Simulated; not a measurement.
Energy profile

The step: C₄H₁₂AlBClF ([CH3][B]1([CH3])[F][Al]([CH3])([CH3])[Cl]1) → C₄H₁₂AlBClF ([CH3][B]1([CH3])[CH3][Al]([CH3])([Cl])[F]1); bonds formed: C2–B5; bonds broken: Cl4–B5; bonds weakened to dative contacts: Al1–C2, B5–F6 (atoms numbered as in the saddle structure below).

Al1  (-1.457, -0.183, -0.510)
C2  (-0.403, -1.249, 0.819)
C3  (-1.500, -0.748, -2.366)
Cl4  (-3.240, 0.541, 0.385)
B5  (0.730, 0.772, 0.438)
F6  (-0.285, 1.309, -0.454)
C7  (2.023, 0.345, -0.324)
C8  (0.630, 1.317, 1.892)
H9  (0.671, -1.394, 0.943)
H10  (-0.735, -2.222, 0.418)
H11  (-0.846, -1.138, 1.810)
H12  (-0.506, -1.011, -2.740)
H13  (-1.901, 0.037, -3.013)
H14  (-2.140, -1.626, -2.495)
H15  (2.548, 1.259, -0.630)
H16  (1.823, -0.227, -1.232)
H17  (2.711, -0.222, 0.306)
H18  (1.175, 0.694, 2.604)
H19  (1.101, 2.308, 1.912)
H20  (-0.398, 1.438, 2.238)
(Å)

Electronic energies by CCSD(T) at an estimated basis limit (MP2 extrapolated from triple and quadruple zeta, plus CCSD(T) − MP2 in triple zeta), on PBE0-D4/def2-TZVP structures; C4H12AlBClF, closed shell; no counterpoise correction. Basis: def2-TZVPP and def2-QZVPP; cores frozen in the correlated methods. Extrapolation: Hartree–Fock as exp(−7.88 √X), correlation as X^−2.97.

**Question.** Give the profile in kJ/mol, counted from the separated reactants. (Judge from chemistry; the value comes from the calculation.)

**Answer.** By the calculation:
```
                                                                                                                                                                                                      point  kJ/mol
separated: C2H6AlCl (linked as [CH3][Al]([CH3])[Cl]; Al1, C2, C3, Cl4, H9, H10, H11, H12, H13, H14; singlet) + C2H6BF (linked as [CH3][B]([CH3])[F]; B5, F6, C7, C8, H15, H16, H17, H18, H19, H20; singlet)     0.0
                                                                                                                                                                                            start structure   -60.1
                                                                                                                                                                                                     saddle   -29.6
                                                                                                                                                                                              end structure   -64.7
 separated: CH3AlClF (linked as [CH3][Al]([F])[Cl]; Al1, C3, Cl4, F6, H12, H13, H14; singlet) + C3H9B (linked as [CH3][B]([CH3])[CH3]; C2, B5, C7, C8, H9, H10, H11, H15, H16, H17, H18, H19, H20; singlet)   -38.0
```
The saddle lies below the separated reactants: the barrier is submerged.

The T1 diagnostic stays at or below 0.012.

Ligand swaps between two centres remove the fluorinated layer in thermal atomic layer etching, and scramble precursors in the gas phase.

For scale, one of the runs: CCSD(T)/def2-TZVPP, 438 basis functions, launched by `dft run in.yaml --threads 4 --pin off --events-out ev --progress --plain --max-ram 41984MiB --backend cuda --devices 0, --max-vram 37GiB`. Hardware: 4 CPU threads of an AMD EPYC 7R13 and a share of one NVIDIA H100, shared host. Wall time 34 s; peak host memory 1 GiB.
